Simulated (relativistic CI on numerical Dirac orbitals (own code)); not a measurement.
**Rg⁺: what numerical and physical settings do to a radial Dirac CI calculation**

Reference input:

```
atom Rg  Z=111  charge=1  electrons=110
nucleus A=282  rms_radius_fm=6.0522
hamiltonian dirac-coulomb  breit=on  qed=on  c_scale=1
orbitals kli  potential=per-configuration
slater_scale 1
correlation none
mixing on
grid step=0.0125 r_max=161.8
scf mixing=0.4 start=green max_iterations=150 tolerance=2e-08 node_fill=0.05
configurations
  [Rn] 5f14 6d9 7s
  [Rn] 5f14 6d8 7s2
  [Rn] 5f14 6d10
  [Rn] 5f14 6d9 7p
  [Rn] 5f14 6d7 7s2 7p
end
```

Computed lowest total energy -46038.45324 Ha, first excitation 3686.9 cm⁻¹, 63 SCF steps. Runs with settings changed; * marks those that are bad on purpose:

| Changed | Outcome | Lowest level | ΔE (Ha) | First excitation (cm⁻¹) | SCF steps | Message |
| --- | --- | --- | --- | --- | --- | --- |
| node fill of the KLI weights 0.2 | converged | 6d8.7s2 3F_4 | -0.0366 | 3693.8 | 63 |  |
| iteration limit 20, nuclear radius 6.6574 fm, SCF tolerance 1e-05 | converged | 6d8.7s2 3F_4 | 16.6 | 3656.5 | 50 |  |
| end of the grid at 242.7 bohr | converged | 6d8.7s2 3F_4 | -7.28e-12 | 3686.9 | 63 |  |
| node fill of the KLI weights 0.5 | converged | 6d8.7s2 3F_4 | 0.0195 | 3711.9 | 63 |  |
| iteration limit 4 * | not converged |  |  |  | 4 | SCF of 1s2 2s2 2p6 3s2 3p6 3d10 4s2 4p6 4d10 4f14 5s2 5p6 5d10 5f14 6s2 6p6 6d9 7s did not converge |
| node fill of the KLI weights 50 * | converged | 6d8.7s2 3F_4 | 1.89 | 4045.1 | 67 |  |

With so few configurations and no correlation the model can put configurations in the wrong order.
